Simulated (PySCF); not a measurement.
Where the electron goes

Compound: Ti(NMeEt)2Cl2, C6H16Cl2N2Ti (singlet state).
Cartesian coordinates in Å at the PBE0-D3(BJ)/def2-SVP level; atoms count from 1:
```xyz
27
C6H16Cl2N2Ti angstrom
Ti    -0.681   -0.135   -0.411
N     -0.603    0.153    1.401
C     -0.018   -0.962    2.109
C     -1.281    1.169    2.192
C     -2.626    0.707    2.734
H      0.808   -0.631    2.766
H     -0.758   -1.505    2.723
H      0.397   -1.697    1.396
H     -0.616    1.479    3.020
H     -1.423    2.052    1.551
H     -3.105    1.514    3.309
H     -3.295    0.422    1.908
H     -2.525   -0.159    3.406
N      0.985   -0.373   -1.154
C      2.315   -0.400   -0.628
C      0.847   -0.621   -2.579
C      1.349    0.517   -3.454
H      2.824   -1.353   -0.870
H      2.937    0.419   -1.032
H      2.291   -0.283    0.464
H      1.352   -1.573   -2.838
H     -0.222   -0.807   -2.800
H      1.222    0.268   -4.518
H      0.784    1.437   -3.243
H      2.419    0.716   -3.289
Cl    -1.668    1.604   -1.385
Cl    -1.861   -2.003   -0.757
```

Method: TDDFT wB97X-D/def2-SVPD, vertical, gas phase, core orbitals frozen in the response (PySCF). The geometry optimisation had not met its thresholds, so the values belong to a structure short of the stationary point.

Kohn–Sham orbitals with the atoms that hold most of them (Löwdin shares over 4%, at most four atoms; ? is withheld):

| orbital | ε (eV) | atoms |
| --- | --- | --- |
| LUMO+2 | 0.67 | Ti1 66%, N14 12%, Cl26 8%, Cl27 6% |
| LUMO+1 | 0.15 | Ti1 72%, N2 7%, Cl26 6%, Cl27 6% |
| LUMO | ? | Ti1 78%, Cl26 8% |
| HOMO | -8.84 | ? |
| HOMO-1 | -9.03 | ? |
| HOMO-2 | -10.39 | Cl27 55%, Cl26 34% |
| HOMO-3 | -10.53 | Cl27 58%, Cl26 12%, N14 6%, Ti1 5% |

Q: Give the leading atoms of the HOMO.

A: N14 (bonded to 2 C and Ti) 45%; Ti1 (bonded to 2 Cl and 2 N) 10%; C15 (bonded to N and 3 H) 8%; Cl27 (bonded to Ti) 8%.

Q: Give the leading atoms of the HOMO-1.

A: N2 (bonded to 2 C and Ti) 47%; Ti1 (bonded to 2 Cl and 2 N) 12%; Cl27 (bonded to Ti) 8%; C3 (bonded to N and 3 H) 8%.

Q: What is the LUMO energy, and the HOMO–LUMO gap?

A: ε(LUMO) = -0.24 eV; the gap is 8.60 eV (0.3162 hartree).

Q: The HOMO–LUMO gap is 8.60 eV. Where does the response calculation put the lowest singlet, and from which orbitals?

A: S1 is at 3.51 eV (f = 0.0040), 5.10 eV below the gap, made of HOMO→LUMO (95%). 

Q: Give energy, strength and leading configuration of S1, S2, S3 and S4, and follow the Löwdin shares of the leading atoms from the occupied to the empty orbital.

A: 
- S1 (3.51 eV, f 0.0040), HOMO→LUMO (95%): N14 45% → at most 4%, Ti1 10% → 78%, Cl26 at most 8% → 8%; the Löwdin share of titanium is 10% in HOMO and 78% in LUMO (ligand-to-metal charge transfer by this measure)
- S2 (3.56 eV, f 0.0010), HOMO-1→LUMO (90%): N2 47% → at most 4%, Ti1 12% → 78%, Cl26 at most 9% → 8%; the Löwdin share of titanium is 12% in HOMO-1 and 78% in LUMO (ligand-to-metal charge transfer by this measure)
- S3 (4.05 eV, f 0.0085), HOMO→LUMO+1 (90%): N14 45% → at most 6%, Ti1 10% → 72%, N2 at most 8% → 7%; the Löwdin share of titanium is 10% in HOMO and 72% in LUMO+1 (ligand-to-metal charge transfer by this measure)
- S4 (4.27 eV, f 0.041), HOMO-1→LUMO+1 (80%): N2 47% → 7%, Ti1 12% → 72%; the Löwdin share of titanium is 12% in HOMO-1 and 72% in LUMO+1 (ligand-to-metal charge transfer by this measure)

Löwdin shares depend on the basis, the more so with diffuse functions.

Cost: the TDDFT wB97X-D/def2-SVPD run behind this (27 atoms in its input) needed 2 min on 2 threads of AMD EPYC 9R45, with a peak memory of 3.3 GiB. The host was shared, so the time is rough.
